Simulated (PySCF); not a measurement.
Al2(mu-H)2(H)4 (Al₂H₆), SMILES [AlH3].[AlH3] (of the two monomers; the molecule is their bridged dimer), neutral, multiplicity 1. Atoms are numbered in the order given.

```xyz
8

Al     0.0000     0.0000     1.2991
Al     0.0000     0.0000    -1.2991
H     -1.1580     0.0000     0.0000
H      0.0000     1.4192     1.9874
H      0.0000    -1.4192     1.9874
H      1.1580     0.0000     0.0000
H      0.0000     1.4192    -1.9874
H      0.0000    -1.4192    -1.9874
```
Charge 0, spin multiplicity 1.

Geometry optimised at PBE0-D3(BJ)/def2-TZVP. The isomer is the one that the SMILES or the coordinates give; other isomers of the formula were not compared.

Method: PBE/def2-TZVPD (PySCF).

Mulliken values depend strongly on the basis, most of all with diffuse functions as here. Atomic charges (e):

```tsv
atom	IAO	Mulliken	meta-Löwdin
Al1	?	0.20	0.33
Al2	?	0.20	0.33
H3	?	-0.05	-0.11
H4	?	-0.07	-0.11
H5	?	-0.07	-0.11
H6	?	-0.05	-0.11
H7	?	-0.07	-0.11
H8	?	-0.07	-0.11
```

Question: Complete the blanks. (The exact figures need the calculation; the answer reports its results.)

Answer: 
- Al1, IAO: 0.52
- Al2, IAO: 0.52
- H3, IAO: -0.19
- H4, IAO: -0.17
- H5, IAO: -0.17
- H6, IAO: -0.19
- H7, IAO: -0.17
- H8, IAO: -0.17
